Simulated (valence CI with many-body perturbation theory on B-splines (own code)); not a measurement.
**Es¹⁸⁺: fill in the table**

Calculated by configuration interaction combined with many-body perturbation theory (CI+MBPT): three valence electrons over a frozen Dirac-Fock core [Xe] 4f14 5d10, radial functions for each j: 8 s, 8 p, 9 d, 9 f, 6 g, 3 h, 2 i, with the one-electron correlation potential Σ1, the two-electron term Σ2, the three-electron term Σ3, Breit, model QED; selected CI, second order for the rest (own B-spline code, finite nucleus).

No measured spectrum was set against this ion. As an estimate, terms of the open shell hold to a few per cent of their energy, and close levels can change places; configurations with another count of f electrons can be misplaced by thousands of cm⁻¹. Core correlation moves these levels by up to 15000 cm⁻¹, and in measured spectra 5 to 20 % of such shifts remained as error; rates that hang on mixing are uncertain with them.

| Level | E (cm⁻¹) |
| --- | --- |
| (5f5/2 6s^2) J=5/2 | 0.0 |
| (5f7/2 6s^2) J=7/2 | 23552 |
| (6s^2 6p1/2) J=1/2 | 54498 |
| (5f5/2^2 6s) J=7/2 | 178300 |
| (5f5/2^2 6s) J=9/2 | ? |
| (5f5/2^2 6s) J=3/2 | 187900 |
| (5f5/2^2 6s) J=5/2 | 192660 |
| (5f5/2 5f7/2 6s) J=11/2 [a] | ? |
| (5f5/2 5f7/2 6s) J=9/2 [a] | ? |
| (5f5/2 5f7/2 6s) J=7/2 [a] | 205450 |
| (5f5/2 5f7/2 6s) J=9/2 [b] | ? |
| (5f5/2 5f7/2 6s) J=7/2 [b] | ? |
| (5f5/2 5f7/2 6s) J=5/2 [a] | 215230 |
| (5f7/2^2 6s) J=13/2 | 215540 |
| (5f5/2^2 6s) J=1/2 | 218120 |
| (5f5/2 6s 6p1/2) J=5/2 [a] | 224760 |
| (5f5/2 5f7/2 6s) J=3/2 [a] | 226220 |
| (5f5/2 5f7/2 6s) J=5/2 [b] | 227200 |
| (5f5/2 5f7/2 6s) J=11/2 [b] | ? |
| (5f7/2^2 6s) J=9/2 | 232490 |

Levels are named by their leading jj configuration (3d3/2^4 stands for four electrons in 3d with j = 3/2), which in mixed levels can hold well under half, so a name can repeat and another be missing. Letters in brackets count levels of one name in rising energy.

(1) The levels stand in rising order. What does the calculation give for the missing energies?

## Answers

(1) (5f5/2^2 6s) J=9/2 184580; (5f5/2 5f7/2 6s) J=11/2 [a] 201660; (5f5/2 5f7/2 6s) J=9/2 [a] 205250; (5f5/2 5f7/2 6s) J=9/2 [b] 213280; (5f5/2 5f7/2 6s) J=7/2 [b] 215230; (5f5/2 5f7/2 6s) J=11/2 [b] 228530.

Cost: the calculation behind this took 3.5 min (wall time) on one thread of Arm Neoverse V1. The host was shared with other jobs.
